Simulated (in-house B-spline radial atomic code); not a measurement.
**Pu: [Rn] 5f5 7s2 11s1 (an excited or competing configuration)**

Level of theory: Dirac-Hartree-Fock, average of configuration, Fermi nucleus of rms radius 5.8948 fm; calculated with a B-spline radial code for spherical atoms.

Effective charges: Z_r = [3n² - l(l+1)]/(2<r>) from the radius, Z_e = n√(-2ε) from the energy, and Slater's rules. Values are occupation-weighted means over j. An effective charge above Z reflects the relativistic contraction of the inner shells.

| shell | electrons | ε (eV) | <r> (bohr) | Z_r | Z_e | Slater |
| --- | --- | --- | --- | --- | --- | --- |
| 1s | 2 | -122700 | 0.01323 | 113.41 | 94.96 | 93.70 |
| 2s | 2 | -23305 | 0.05468 | 109.74 | 82.77 | 89.85 |
| 2p | 6 | -19621 | 0.05117 | 97.71 | 75.95 | 89.85 |
| 3s | 2 | -6018.2 | 0.1424 | 94.83 | 63.09 | 82.75 |
| 3p | 6 | -4970.4 | 0.1462 | 85.51 | 57.34 | 82.75 |
| 3d | 10 | -3918.9 | 0.1348 | 77.91 | 50.91 | 72.85 |
| 4s | 2 | -1606.7 | 0.3089 | 77.70 | 43.47 | 66.25 |
| 4p | 6 | -1254.4 | 0.3308 | 69.54 | 38.41 | 66.25 |
| 4d | 10 | -857.84 | 0.3452 | 60.83 | 31.76 | 54.85 |
| 4f | 14 | -463.86 | 0.3403 | 52.89 | 23.36 | 43.45 |
| 5s | 2 | -382.47 | 0.6439 | 58.24 | 26.51 | 36.35 |
| 5p | 6 | -268.19 | 0.7188 | 50.78 | 22.20 | 36.35 |
| 5d | 10 | -132.92 | 0.8459 | 40.78 | 15.63 | 22.85 |
| 6s | 2 | -69.685 | 1.424 | 37.93 | 13.58 | 12.00 |
| 6p | 6 | -38.616 | 1.73 | 30.64 | 10.11 | 12.00 |
| 5f | 5 | -18.425 | 1.291 | 24.40 | 5.82 | 14.60 |
| 7s | 2 | -11.006 | 3.755 | 19.57 | 6.30 | 3.85 |
| 11s | 1 | -0.42832 | 47.84 | 3.79 | 1.95 | 1.00 |

The least bound orbital is 11s1/2 at -0.4283 eV, and it is also the most diffuse (<r> = 47.84 bohr). The part-filled 5f shell lies below the filled 7s shell in orbital energy.

Spin-orbit splittings of the orbital energies (j = l + 1/2 above j = l - 1/2 when positive): 2p 4266 eV, 3p 998.3 eV, 3d 198.6 eV, 4p 266.4 eV, 4d 48.99 eV, 4f 12.84 eV, 5p 64.32 eV, 5d 9.85 eV, 6p 11.47 eV, 5f 1.052 eV.

For the 1s electron the small component carries 13.4 % of the norm, the zero-frequency Breit interaction raises the level by 551 eV, self-energy by 382.3 eV, and vacuum polarisation lowers it by 98.31 eV.

Run time: the run behind this took 9.9 s of wall time on one thread (processor not recorded).
